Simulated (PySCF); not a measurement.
# Computed structure and properties of [Ce(CO3)]2+

System: [Ce(CO3)]2+ (singlet); start: displaced along the imaginary mode (Cs). Method: PySCF 2.14.0, RKS PBE0, Ce def2-SVP with ECP28, O def2-SVP, C def2-SVP; non-relativistic Hamiltonian with scalar-relativistic core potentials where named; density fitting; no spin-orbit coupling.

Input of the relaxation:

```python
mol = gto.M(atom='''
Ce     0.02545    -0.00000    -0.71000
O      1.00861     0.00000     0.75309
O     -1.13078     0.00000     1.08487
C     -0.25000     0.00000     1.84036
O      0.08711     0.00000     2.99163''',
    basis={'Ce': 'def2-SVP', 'O': 'def2-SVP', 'C': 'def2-SVP'},
    ecp={'Ce': 'def2-SVP'},
    charge=2, spin=0)
mf = dft.RKS(mol, xc='PBE0')
mf.grids.atom_grid = (50, 194)  # f atoms: unpruned, at least (60, 302)
mf = mf.density_fit()  # fitting sets: Ce def2-universal-JKFIT, O def2-universal-JKFIT, C def2-universal-JKFIT
mf.conv_tol = 1e-08; mf.max_cycle = 55
mf.kernel(dm0)  # dm0: converged density of the start geometry
# quasi-Newton relaxation in Cartesian coordinates to a largest gradient under 0.00045 Eh/bohr, steps kept in the point group
```

Run from Python with OMP_NUM_THREADS=4; the lines above give its settings. Where DIIS fails, smearing, a level shift and second-order steps follow.
It took 6.7 min on 4 threads of Intel(R) Xeon(R) Processor @ 2.50GHz (Skylake/Cascade Lake), on a shared host, from the converged density of the start.

Course of the relaxation:

| step | energy above end (eV) | largest force component within the symmetry (eV/Å) |
| --- | --- | --- |
| 0 | 3.1540 | 12.582 |
| 1 | 2.4442 | 5.128 |
| 2 | 2.1876 | 3.046 |
| 3 | 1.7189 | 4.351 |
| 4 | 0.9133 | 9.053 |
| 5 | 0.5489 | 2.907 |
| 6 | 0.4345 | 1.814 |
| 7 | 0.3946 | 1.420 |
| 23 | 0.0074 | 0.208 |
| 24 | 0.0039 | 0.319 |
| 25 | 0.0012 | 0.155 |
| 26 | 0.0001 | 0.056 |
| 27 | 0.0000 | 0.037 |
| 28 | 0.0000 | 0.014 |
(The steps between are left out.)

Relaxed geometry (Cs):

```xyz
5

Ce    0.0700    0.0000   -0.8648
O     1.7453    0.0000   -0.8752
O    -0.5300    0.0000    1.4016
C    -0.6922    0.0000    2.5904
O    -0.8527    0.0000    3.7080
```

```csv
contact,Å
Ce1–O2 (CO3),1.675
```

On relaxing from the template, bonds within or between ligands changed, so the formula names the start rather than the bonding at the end.

On the finer grid (75, 302):

The HOMO is -20.87 eV, the LUMO is -15.63 eV and the dipole about the centre of mass is 4.11 D. The set of Mulliken populations of Ce1 outside the core potential is s 4.05, p 12.01, d 11.21, f 0.99 and the D3(BJ) dispersion energy (not in the energies) is -0.079 eV.

| atom | Mulliken (e) | Löwdin (e) | spin (e) |
| --- | --- | --- | --- |
| Ce1 | 1.70 | 1.28 | 0.00 |
| O2 | 0.04 | 0.32 | 0.00 |
| O3 | -0.35 | -0.08 | 0.00 |
| C4 | 0.50 | 0.30 | 0.00 |
| O5 | 0.10 | 0.18 | 0.00 |

On the grid (50, 194), as all that follows. Harmonic modes: a minimum; lowest 61 cm⁻¹ (negative: unstable), highest 2535 cm⁻¹, zero-point energy 0.421 eV.

Rigid scan of CO3 along the line from its metal, all other atoms held (where the atom bridges, its other bond changes as well):

```
distance to the donors' midpoint (Å)  energy (eV)
                                0.95        0.746
                                1.05        0.336
                                1.15        0.084
                                1.25        0.000
                                1.35        0.085
                                1.45        0.332
                                1.55        0.727
                                1.70        1.549
```

One start shape was tried, so this needn't be the lowest isomer.

No other spin state of this charge was computed.
